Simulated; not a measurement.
Reactions of C2H6OZn (`CO[CH2][ZnH]`).

Computed with an electronic-structure code on PBE0-D4/def2-TZVP structures; ΔE is electronic, products minus reactants. CCSD(T)/CBS is the MP2 limit (def2-TZVPP, def2-QZVPP) plus CCSD(T) − MP2 in def2-TZVPP, frozen cores. This one scheme is used for every species. Functionals use def2-TZVPP. Triplets are unrestricted, without spin–orbit coupling. Scalar relativity is left out up to krypton. One conformer a species, not always the lowest.

| reaction | PBE-D4 (eV) | CCSD(T)/CBS(def2) (eV) |
| --- | --- | --- |
| `CO[CH2][ZnH]` + H–F → `[F][ZnH]` + `COC` | -1.20 | -1.24 |
| `CO[CH2][ZnH]` + CH₃OH → `COCOC` + `[ZnH2]` | 0.01 | 0.05 |
| `CO[CH2][ZnH]` + H₂ → `[CH3][ZnH]` + CH₃OH | -1.15 | -1.24 |
| `CO[CH2][ZnH]` + `[AlH2][SiH2]S` → `[AlH2][SiH2][ZnH]` + `COCS` | 0.07 | 0.21 |
| `CO[CH2][ZnH]` + `F[SiH3]` → `COC[SiH2]F` + `[ZnH2]` | -0.16 | -0.09 |
| `CO[CH2][ZnH]` → `[CH2]` (triplet) + `O[CH2][ZnH]` | 4.27 | 4.21 |
| `CO[CH2][ZnH]` + CH₃NH₂ → `C[NH][ZnH]` + `COC` | -0.44 | -0.49 |
| `CO[CH2][ZnH]` + `CCC1=C[SiH2]1` → `[ZnH][C]1=C[SiH2]1` + `CCCOC` | -0.36 | -0.45 |
| `CO[CH2][ZnH]` + NH₃ → `N[CH2][ZnH]` + CH₃OH | 0.09 | 0.08 |
| `CO[CH2][ZnH]` + `[F][AlH][O][SiH3]` → `[SiH3][O][ZnH]` + `CO[CH2][AlH][F]` | 0.74 | 0.81 |

Largest T1 diagnostic: 0.018, for `[F][ZnH]`.

Wall-clock times of runs on species here (2 to 15 atoms): PBE-D4/def2-TZVPP single point (26 runs), 0.1 to 3.2 s each; PBE0-D4/def2-TZVP vibrational analysis (21 runs), 0.15 s to 3.6 min each. They ran on 2 to 4 threads of various AMD EPYC, Arm Neoverse and Intel Xeon processors (where recorded). Some hosts were shared with other jobs. The program was a development build.
